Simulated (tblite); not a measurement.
Compound: C6H7F.
Cartesian coordinates in Å at the GFN2-xTB level; atoms count from 1:
```xyz
14
C6H7F angstrom
C      2.7394   -1.0262    0.6509
C      2.0065   -0.1023    0.4248
C      1.1878    1.0283    0.2033
F      1.7153    2.1930    0.6659
C     -0.0002    1.0381   -0.3946
C     -0.6781   -0.1769   -0.9316
C     -1.9802   -0.4552   -0.1793
H      3.3625   -1.8500    0.8345
H     -0.5252    1.9783   -0.4837
H     -0.9076   -0.0143   -1.9885
H     -0.0130   -1.0384   -0.8514
H     -1.7749   -0.6607    0.8685
H     -2.6467    0.4021   -0.2377
H     -2.4861   -1.3164   -0.6083
```

Computed values, GFN2-xTB/tblite, gas phase, harmonic and unscaled. The method is semi-empirical: single wavenumbers can be off by several per cent or more. One conformer, not necessarily the lowest.

Harmonic wavenumbers (cm⁻¹): 39.9, 121.3, 147.6, 201.6, 237.7, 273.6, 396.8, 460.0, 517.3, 533.8, 664.0, 684.3, 770.7, 843.3, 847.3, 963.4, 1051.4, 1079.6, 1129.0, 1170.2, 1240.1, 1282.7, 1334.2, 1409.2, 1472.7, 1497.9, 1502.7, 1693.1, 2251.8, 2955.4, 2994.5, 3038.8, 3041.1, 3044.8, 3089.5, 3396.1.

A = 3807, B = 1750, C = 1288 MHz; mass 98.053 u (most abundant isotopes); point group C1, symmetry number 1.

Question: Zero-point energy?

Answer: ½Σν̃ = 23689 cm⁻¹ = 283.38 kJ/mol.

Question: Entropy at 350 K, 1 bar (ideal gas, RRHO, classical rotation)?

Answer: Translation 169.38, rotation 119.23, vibration 105.09: S = 393.7 J/(mol K).

Question: And Cp and H(350 K) − H(0)?

Answer: Cp = 141.69 J/(mol K), of which vibrations give 108.43 (their classical limit is 36 R = 299.3); H(350 K) − H(0) = 30.96 kJ/mol without the zero-point energy, 19.32 from vibrations.

Question: What must be added to the electronic energy to get the Gibbs energy at 350 K and 1 bar?

Answer: ZPE + [H(350 K) − H(0)] − T·S = 283.38 + 30.96 − 137.79 = 176.55 kJ/mol.

Question: Blend soft modes into free rotors: weight 1/[1 + (100 cm⁻¹/ν̃)⁴] for the oscillator and the rest for a rotor with moment μB/(μ + B), μ = h/(8π²ν), B = 10⁻⁴⁴ kg m². What vibrational entropy results?

Answer: 97.32 J/(mol K) in place of 105.09, which changes −T·S at 350 K by +2.72 kJ/mol.

Hindered rotation and anharmonicity are outside this model. Other conformers, if any are populated, would add a mixing term that is left out. The structure is chiral; the term R ln 2 for an equal mix with its mirror image is left out.

Run time: the GFN2-xTB harmonic vibrations run behind this (14 atoms in its input) took 0.52 s of wall time on one thread of Arm Neoverse N1. The host was shared, so the time is rough.
